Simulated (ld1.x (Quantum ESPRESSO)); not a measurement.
# Logarithmic derivatives: rhenium, TM

ld1.x (Quantum ESPRESSO) 7.5 input, shortened:

```
&input
   title='Re', zed=75., rel=1, dft='PW91', iswitch=3,
   config='[Xe] 4f14 5d5 6s0.5 6p0'
 /
 &inputp
   pseudotype=2, tm=.true., lloc=0,
   nlcc=.false.
 /
3
5P  2  1   6.00   0.00  1.10  1.10  0.0
5D  3  2   5.00   0.00  2.05  2.05  0.0
6S  1  0   0.50   0.00  2.00  2.00  0.0
 &test
   configts(1)='5p6 5d5 6s0.5 6p0'
 /
```

The phase is arctan(r·u′/u) with u = r·R(r), unwrapped; energies in Ry, scanned from -6 to 5 Ry. A pole is an energy at which the radial function vanishes at the test radius. The pseudo phase is shifted by a multiple of π to meet the all-electron one at the reference energy, and phase errors are pseudo minus all-electron; the curves can meet again beyond the range given. Levels narrower than the energy grid can be missing from the lists of poles.

```
channel  radius (bohr)  reference energy (Ry)  poles, all-electron  poles, pseudo  unbroken range about the reference energy with phases within 0.05 rad  phase error 1 Ry above the reference energy (rad)
      s           2.26                  -1.20                 3.29           1.01                                                             below -0.6                                             -0.084
      p           2.26                  -4.35                -4.10          -4.09                                                           -4.6 to -1.8                                             +0.015
      d           2.26                  -1.26                -0.21          -0.14                                                              below 1.4                                             +0.012
```

Phases in the d channel:

```tsv
E (Ry)	all-electron	pseudo
-6.00	1.364	1.367
-5.74	1.358	1.361
-5.48	1.351	1.354
-5.22	1.343	1.346
-4.96	1.334	1.338
-4.70	1.324	1.328
-4.44	1.313	1.317
-4.18	1.299	1.304
-3.92	1.283	1.289
-3.66	1.264	1.270
-3.40	1.241	1.247
-3.14	1.210	1.218
-2.88	1.170	1.179
-2.62	1.113	1.123
-2.36	1.024	1.036
-2.10	0.873	0.887
-1.84	0.567	0.584
-1.58	-0.079	-0.068
-1.32	-0.816	-0.816
-1.06	-1.199	-1.197
-0.80	-1.383	-1.377
-0.54	-1.487	-1.479
-0.28	-1.556	-1.544
-0.02	-1.607	-1.591
0.24	-1.647	-1.628
0.50	-1.682	-1.658
0.76	-1.714	-1.685
1.02	-1.746	-1.709
1.28	-1.778	-1.732
1.54	-1.812	-1.755
1.80	-1.851	-1.778
2.06	-1.897	-1.803
2.32	-1.953	-1.830
2.58	-2.026	-1.860
2.84	-2.125	-1.894
3.10	-2.267	-1.934
3.36	-2.481	-1.982
3.62	-2.804	-2.041
3.88	-3.227	-2.117
4.14	-3.637	-2.217
4.40	-3.936	-2.352
4.66	-4.132	-2.538
4.92	-4.262	-2.790
```

The run behind this took 3.3 s of wall time on one thread (processor not recorded).
